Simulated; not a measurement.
Molecule: C2H2BCl2 (charge 0, doublet). It need not be the lowest isomer of its formula. 
Geometry from a B3LYP-D3(BJ)/def2-TZVP optimisation:
SMILES: ClB(Cl)[C]=C
```xyz
7

C     -2.6300    -0.5746     0.4765
C     -1.3875    -0.3032     0.2514
B      0.0376     0.0082    -0.0068
Cl     0.4979     1.5792    -0.6602
Cl     1.2837    -1.1899     0.3374
H     -3.1018    -0.3631     1.4353
H     -3.2674    -1.0285    -0.2812
```
Charge 0, spin multiplicity 2.

Wanted: atomisation energy (electronic, to ground-state atoms), in kcal/mol. Correlated levels leave the core frozen unless marked. UHF or UKS for open shells. No spin-orbit coupling. Non-relativistic unless marked X2C. The coupled-cluster limit lacks core correlation, which all-electron functionals hold. CBS(X,Y): correlation extrapolated as X^-3; Hartree-Fock from the larger set. [CCSD(T)-MP2]/basis is that difference in the basis named.

```json
[
 {"level": "MP2/cc-pV(T+d)Z", "program": "unnamed code", "atomisation energy (kcal/mol)": "657.9", "minus last row": "-0.7"},
 {"level": "RI-MP2/cc-pV(T+d)Z", "program": "unnamed code", "atomisation energy (kcal/mol)": "657.8", "minus last row": "-0.8"},
 {"level": "RI-MP2/CBS(cc-pV(T+d)Z,cc-pV(Q+d)Z)", "program": "unnamed code", "atomisation energy (kcal/mol)": "675.9", "minus last row": "17.3"},
 {"level": "SCS-MP2/STO-3G", "program": "unnamed code", "atomisation energy (kcal/mol)": "649.2", "minus last row": "-9.4"},
 {"level": "SCS-MP2/6-31G*", "program": "unnamed code", "atomisation energy (kcal/mol)": "611.3", "minus last row": "-47.3"},
 {"level": "SCS-MP2/cc-pV(T+d)Z", "program": "unnamed code", "atomisation energy (kcal/mol)": "642.8", "minus last row": "-15.8"},
 {"level": "CCSD(T)/6-31G", "program": "unnamed code", "atomisation energy (kcal/mol)": "555.9", "minus last row": "-102.7"},
 {"level": "X2C-CCSD(T)/cc-pVTZ-DK", "program": "unnamed code", "atomisation energy (kcal/mol)": "638.4", "minus last row": "-20.2"},
 {"level": "RI-MP2/CBS(cc-pV(T+d)Z,cc-pV(Q+d)Z)+[CCSD(T)-MP2]/cc-pV(T+d)Z", "program": "unnamed code", "atomisation energy (kcal/mol)": "658.0", "minus last row": "-0.6"},
 {"level": "CCSD(T)/CBS(cc-pV(T+d)Z,cc-pV(Q+d)Z)", "program": "unnamed code", "atomisation energy (kcal/mol)": "658.6", "minus last row": "0.0"}
]
```

The UHF reference is spin-contaminated (<S^2> 0.14 over the pure value in the largest basis).
